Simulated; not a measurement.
Problem. Calculated with a radial shooting solver on a logarithmic mesh with Libxc functionals: non-relativistic Kohn-Sham, LDA (Slater exchange, VWN5 correlation), spin-polarised, spherical densities, point nucleus; open shells are filled with parallel spins first. Response by self-consistent Sternheimer equations with the Hartree and adiabatic LDA kernel. For heavy and open-shell atoms this level of theory can miss by tens of per cent. Estimate the static dipole polarisabilities of Co ([Ar] 3d7 4s2) and Se2+ ([Ar] 3d10 4s2 4p2) and the C6 coefficients of the three pairs.

Solution. alpha = 51.55 and 9.355 bohr^3; C6 = 429.9 (Co-Co), 122.2 (Co-Se2+), 43.85 (Se2+-Se2+) hartree bohr^6.

Of two timed runs behind this, the shorter took 0.59 s of wall time and the longer 0.6 s, on one thread (processor not recorded).
